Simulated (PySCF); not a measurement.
3-methylthietane (C₄H₈S), SMILES C1SCC1C. Atoms are numbered in the order given.

```xyz
13

C      2.2139    -0.1867     0.0000
C      0.8181     0.4179     0.0000
C     -0.1287    -0.0125    -1.1420
S     -1.5628    -0.0674     0.0000
C     -0.1287    -0.0125     1.1420
H      2.7821     0.1275    -0.8907
H      2.7821     0.1275     0.8907
H      2.1639    -1.2882     0.0000
H      0.8847     1.5181     0.0000
H     -0.2351     0.6917    -1.9803
H      0.1070    -1.0135    -1.5384
H     -0.2351     0.6917     1.9803
H      0.1070    -1.0135     1.5384
```

Coordinates come from a ωB97X-D3(BJ)/def2-SVP optimisation.

Method: PySCF with r2SCAN/def2-TZVP.

Atomic charges (e):

```json
[
 {"atom": "C1", "Mulliken": "-0.37", "Löwdin": "-0.29", "IAO": "-0.43", "meta-Löwdin": "-0.35"},
 {"atom": "C2", "Mulliken": "0.03", "Löwdin": "-0.33", "IAO": "-0.09", "meta-Löwdin": "-0.05"},
 {"atom": "C3", "Mulliken": "-0.16", "Löwdin": "-0.39", "IAO": "-0.33", "meta-Löwdin": "-0.26"},
 {"atom": "S4", "Mulliken": "-0.14", "Löwdin": "0.42", "IAO": "0.04", "meta-Löwdin": "0.00"},
 {"atom": "C5", "Mulliken": "-0.16", "Löwdin": "-0.39", "IAO": "-0.33", "meta-Löwdin": "-0.26"},
 {"atom": "H6", "Mulliken": "0.11", "Löwdin": "0.12", "IAO": "0.15", "meta-Löwdin": "0.12"},
 {"atom": "H7", "Mulliken": "0.11", "Löwdin": "0.12", "IAO": "0.15", "meta-Löwdin": "0.12"},
 {"atom": "H8", "Mulliken": "0.10", "Löwdin": "0.12", "IAO": "0.14", "meta-Löwdin": "0.11"},
 {"atom": "H9", "Mulliken": "0.07", "Löwdin": "0.15", "IAO": "0.14", "meta-Löwdin": "0.11"},
 {"atom": "H10", "Mulliken": "0.11", "Löwdin": "0.11", "IAO": "0.15", "meta-Löwdin": "0.12"},
 {"atom": "H11", "Mulliken": "0.10", "Löwdin": "0.12", "IAO": "0.14", "meta-Löwdin": "0.11"},
 {"atom": "H12", "Mulliken": "0.11", "Löwdin": "0.11", "IAO": "0.15", "meta-Löwdin": "0.12"},
 {"atom": "H13", "Mulliken": "0.10", "Löwdin": "0.12", "IAO": "0.14", "meta-Löwdin": "0.11"}
]
```

Computed Mayer and Wiberg (Löwdin basis) orders of the bonds:
| bond | Mayer | Wiberg |
|---|---|---|
| C1–C2 | 0.96 | 1.27 |
| C2–C3 | 1.00 | 1.17 |
| C3–S4 | 1.03 | 1.36 |
| C2–C5 | 1.00 | 1.17 |
| S4–C5 | 1.03 | 1.36 |
| C1–H6 | 0.97 | 0.90 |
| C1–H7 | 0.97 | 0.90 |
| C1–H8 | 0.97 | 0.90 |
| C2–H9 | 0.96 | 0.80 |
| C3–H10 | 0.95 | 0.90 |
| C3–H11 | 0.95 | 0.88 |
| C5–H12 | 0.95 | 0.90 |
| C5–H13 | 0.95 | 0.88 |
